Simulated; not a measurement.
```yaml
crystal:
  periodic: [false, false, false]
  atoms:
    - {symbol: F, position_ang: [13.694874, -0.127589, -1.949436]}
    - {symbol: C, position_ang: [13.338439, -0.390251, -0.680936]}
    - {symbol: F, position_ang: [14.015611, 0.451064, 0.119232]}
    - {symbol: F, position_ang: [13.768573, -1.635039, -0.401361]}
    - {symbol: C, position_ang: [11.855494, -0.263820, -0.488186]}
    - {symbol: C, position_ang: [11.314904, 0.201103, 0.713537]}
    - {symbol: C, position_ang: [9.931802, 0.255793, 0.849485]}
    - {symbol: C, position_ang: [9.116562, -0.154540, -0.224678]}
    - {symbol: C, position_ang: [7.639933, -0.123525, -0.157653]}
    - {symbol: C, position_ang: [6.869102, -0.676347, -1.195952]}
    - {symbol: C, position_ang: [5.483700, -0.641031, -1.120141]}
    - {symbol: C, position_ang: [4.867113, -0.045658, -0.000615]}
    - {symbol: C, position_ang: [3.400595, 0.032926, 0.158588]}
    - {symbol: C, position_ang: [2.841232, 0.611539, 1.312230]}
    - {symbol: C, position_ang: [1.462169, 0.685386, 1.447530]}
    - {symbol: C, position_ang: [0.637842, 0.182847, 0.420267]}
    - {symbol: C, position_ang: [-0.836460, 0.236193, 0.487015]}
    - {symbol: C, position_ang: [-1.544538, 0.905266, 1.499614]}
    - {symbol: C, position_ang: [-2.934372, 0.906884, 1.486402]}
    - {symbol: C, position_ang: [-3.615418, 0.232206, 0.454808]}
    - {symbol: C, position_ang: [-5.089619, 0.190472, 0.374932]}
    - {symbol: C, position_ang: [-5.936706, 0.623034, 1.408396]}
    - {symbol: C, position_ang: [-7.315974, 0.555038, 1.246525]}
    - {symbol: C, position_ang: [-7.844215, 0.054167, 0.042001]}
    - {symbol: C, position_ang: [-9.300279, -0.043142, -0.208137]}
    - {symbol: C, position_ang: [-10.268930, 0.493019, 0.654358]}
    - {symbol: C, position_ang: [-11.621285, 0.355420, 0.344693]}
    - {symbol: C, position_ang: [-11.955898, -0.318912, -0.831192]}
    - {symbol: C, position_ang: [-13.397605, -0.518314, -1.244979]}
    - {symbol: F, position_ang: [-13.708066, -1.820432, -1.312942]}
    - {symbol: F, position_ang: [-14.242502, 0.054759, -0.364947]}
    - {symbol: F, position_ang: [-13.639389, 0.019709, -2.447076]}
    - {symbol: N, position_ang: [-11.057007, -0.836708, -1.670600]}
    - {symbol: C, position_ang: [-9.770139, -0.700120, -1.368166]}
    - {symbol: N, position_ang: [-7.036500, -0.372494, -0.946081]}
    - {symbol: C, position_ang: [-5.721709, -0.309704, -0.784772]}
    - {symbol: N, position_ang: [-2.941284, -0.401723, -0.523403]}
    - {symbol: C, position_ang: [-1.615412, -0.397324, -0.506557]}
    - {symbol: N, position_ang: [1.170152, -0.378517, -0.681338]}
    - {symbol: C, position_ang: [2.488996, -0.449464, -0.802288]}
    - {symbol: N, position_ang: [5.603554, 0.490976, 0.990770]}
    - {symbol: C, position_ang: [6.926930, 0.452618, 0.911904]}
    - {symbol: N, position_ang: [9.650572, -0.602377, -1.376838]}
    - {symbol: C, position_ang: [10.970772, -0.653863, -1.503010]}
    - {symbol: H, position_ang: [11.970791, 0.518416, 1.528302]}
    - {symbol: H, position_ang: [9.495545, 0.608447, 1.785372]}
    - {symbol: H, position_ang: [7.384022, -1.126298, -2.047787]}
    - {symbol: H, position_ang: [4.889209, -1.075793, -1.925906]}
    - {symbol: H, position_ang: [3.514893, 0.991860, 2.083315]}
    - {symbol: H, position_ang: [1.032449, 1.124828, 2.350048]}
    - {symbol: H, position_ang: [-1.019967, 1.441484, 2.294379]}
    - {symbol: H, position_ang: [-3.479929, 1.445727, 2.263753]}
    - {symbol: H, position_ang: [-5.529090, 0.997789, 2.350809]}
    - {symbol: H, position_ang: [-7.969148, 0.875894, 2.060307]}
    - {symbol: H, position_ang: [-9.981376, 1.028304, 1.562537]}
    - {symbol: H, position_ang: [-12.397521, 0.764309, 0.993940]}
    - {symbol: H, position_ang: [-9.038683, -1.124660, -2.062886]}
    - {symbol: H, position_ang: [-5.094919, -0.666865, -1.608605]}
    - {symbol: H, position_ang: [-1.100278, -0.921280, -1.318569]}
    - {symbol: H, position_ang: [2.848119, -0.916827, -1.727249]}
    - {symbol: H, position_ang: [7.458544, 0.921479, 1.749258]}
    - {symbol: H, position_ang: [11.361716, -1.016357, -2.462024]}
basis:
  gaussian: {orbitals: cc-pVDZ, fitting: {mean_field: def2-universal-jkfit}}
total_charge: 1
magnetization: {spin_polarized: true, initial_magnetization: 1}
hamiltonian: {xc: {name: PBE0}, dispersion: d3bjatm}
scf: {lower_state_search: off}
output: {forces: true}
```

```sh
$ dft run in.yaml --threads 2 --pin off --events-out ev --progress --plain --max-ram 32768MiB --backend cuda --devices 0, --max-vram 18GiB
```

Output, abridged:

```
Functional definition: PBE0
  name "PBE0"
  cite "Adamo & Barone, J. Chem. Phys. 110, 6158 (1999) doi:10.1063/1.478522"
  cite "Perdew, Burke & Ernzerhof, Phys. Rev. Lett. 77, 3865 (1996) doi:10.1103/PhysRevLett.77.3865"
  parent pbe
  parameter a = 0.25
  parameter kappa = 0.804
  parameter beta = 0.06672455060314922
  exchange = (1 - a)*pbe_x(kappa = kappa, mu = beta*pi^2/3) + a*exact_x
  correlation = pbe_c(beta = beta)
these checks for a lower state are left out or cut short: stability, starts, cluster_reference, orbital_swaps, neighbouring_geometries, increment
3648 factors; integrals over basis functions are off by at most 2.0e-1 eV
mean field evaluation 1: about -58626.4193 eV, gradient 7.4e1 eV
mean field evaluation 2: about -58620.4193 eV, gradient 8.4e1 eV
mean field evaluation 4: about -58651.0201 eV, gradient 6.0e0 eV
mean field evaluation 8: about -58651.2149 eV, gradient 7.6e-1 eV
mean field evaluation 16: about -58651.2205 eV, gradient 1.6e-2 eV
mean field evaluation 32: about -58651.2205 eV, gradient 1.3e-5 eV
mean field -58651.22050310 eV, -2155.3925982638 hartree, gradient 8.7e-6 eV, S^2 0.763305; 0 other end points of the search recorded, 0 dependent functions left out
the calculation of the forces begins
reference -58651.22057167 eV, -2155.3926007837 hartree; 153, 152 occupied and 553, 554 virtual orbitals, 3648 factors
Total energy: -58653.33828137 eV, -2155.4704251797 hartree
Atom 0 force    -0.147149    -0.027909     0.205117 eV/Å
Atom 1 force     0.499660    -0.047959    -0.050005 eV/Å
Atom 2 force    -0.198409    -0.126015    -0.119251 eV/Å
Atom 3 force    -0.197361     0.241325    -0.034030 eV/Å
Atom 4 force    -0.284288     0.010681     0.222601 eV/Å
Atom 5 force     0.063061    -0.049238    -0.168898 eV/Å
Atom 6 force    -0.117957    -0.037893    -0.107640 eV/Å
Atom 7 force     0.288790     0.051383     0.107802 eV/Å
Atom 8 force     0.108522    -0.153101    -0.296944 eV/Å
Atom 9 force    -0.101283     0.009670     0.013559 eV/Å
Atom 10 force     0.123391    -0.029665    -0.061606 eV/Å
Atom 11 force    -0.218768    -0.043648    -0.082420 eV/Å
Atom 12 force     0.587570     0.114031     0.209093 eV/Å
Atom 13 force    -0.304565     0.089917     0.177270 eV/Å
Atom 14 force     0.389258     0.086013     0.142777 eV/Å
Atom 15 force    -0.535228     0.062862     0.105558 eV/Å
Atom 16 force     0.760813     0.079531     0.130670 eV/Å
Atom 17 force    -0.458493     0.132977     0.223359 eV/Å
Atom 18 force     0.547347     0.144061     0.250178 eV/Å
Atom 19 force    -0.664930    -0.028323    -0.034982 eV/Å
Atom 20 force     0.701761     0.060050     0.156879 eV/Å
Atom 21 force    -0.459223     0.101302     0.156531 eV/Å
Atom 22 force     0.506584     0.117935     0.288391 eV/Å
Atom 23 force    -0.443633    -0.028002    -0.094973 eV/Å
Atom 24 force     0.302285     0.035848     0.050202 eV/Å
Atom 25 force    -0.206286     0.001436     0.028268 eV/Å
Atom 26 force     0.228644     0.034200     0.051816 eV/Å
Atom 27 force     0.225430     0.008232     0.068054 eV/Å
Atom 28 force    -0.518145    -0.073415    -0.140455 eV/Å
Atom 29 force     0.167376     0.260296     0.056811 eV/Å
Atom 30 force     0.245384    -0.085417    -0.120925 eV/Å
Atom 31 force     0.149774    -0.067990     0.248419 eV/Å
Atom 32 force     0.210707    -0.030918    -0.039915 eV/Å
Atom 33 force    -0.097568    -0.000576    -0.039999 eV/Å
Atom 34 force     0.422384    -0.094122    -0.202951 eV/Å
Atom 35 force    -0.391323    -0.154853    -0.266622 eV/Å
Atom 36 force     0.457414    -0.150814    -0.308688 eV/Å
Atom 37 force    -0.560597    -0.174515    -0.316641 eV/Å
Atom 38 force     0.336564    -0.200128    -0.309977 eV/Å
Atom 39 force    -0.570263    -0.112850    -0.259864 eV/Å
Atom 40 force     0.150502     0.071996     0.157932 eV/Å
Atom 41 force    -0.333328     0.104893     0.185354 eV/Å
Atom 42 force    -0.134375    -0.020332    -0.005474 eV/Å
Atom 43 force    -0.043665     0.035442     0.025167 eV/Å
Atom 44 force    -0.053035    -0.028762    -0.069823 eV/Å
Atom 45 force     0.051459    -0.013055    -0.043596 eV/Å
Atom 46 force    -0.029020     0.039676     0.065053 eV/Å
Atom 47 force     0.067824     0.021850     0.038949 eV/Å
Atom 48 force    -0.052181    -0.027574    -0.053935 eV/Å
Atom 49 force     0.058315    -0.024824    -0.063573 eV/Å
Atom 50 force    -0.064182    -0.043433    -0.063361 eV/Å
Atom 51 force     0.064946    -0.045210    -0.056680 eV/Å
Atom 52 force    -0.057902    -0.024702    -0.068060 eV/Å
Atom 53 force     0.066437    -0.028014    -0.067690 eV/Å
Atom 54 force    -0.046417    -0.033108    -0.053480 eV/Å
Atom 55 force     0.061279    -0.032530    -0.057014 eV/Å
Atom 56 force    -0.106893     0.020000     0.035324 eV/Å
Atom 57 force    -0.097297     0.021672     0.056278 eV/Å
Atom 58 force    -0.082360     0.044510     0.069205 eV/Å
Atom 59 force    -0.085290     0.053309     0.112165 eV/Å
Atom 60 force    -0.103829    -0.061798    -0.099774 eV/Å
Atom 61 force    -0.078239     0.045595     0.120461 eV/Å
Dipole moment:     0.770762     0.802523     1.609277 e Å
Checks for a lower state left out: stability, starts, cluster_reference, orbital_swaps, neighbouring_geometries, increment
```

Hardware: 2 threads of AMD EPYC 7R13 on a shared host and a share (18 GiB) of an NVIDIA H100 80GB HBM3. Wall time 17 s, peak host memory 2.6 GiB.

The dipole of an ion depends on the origin.
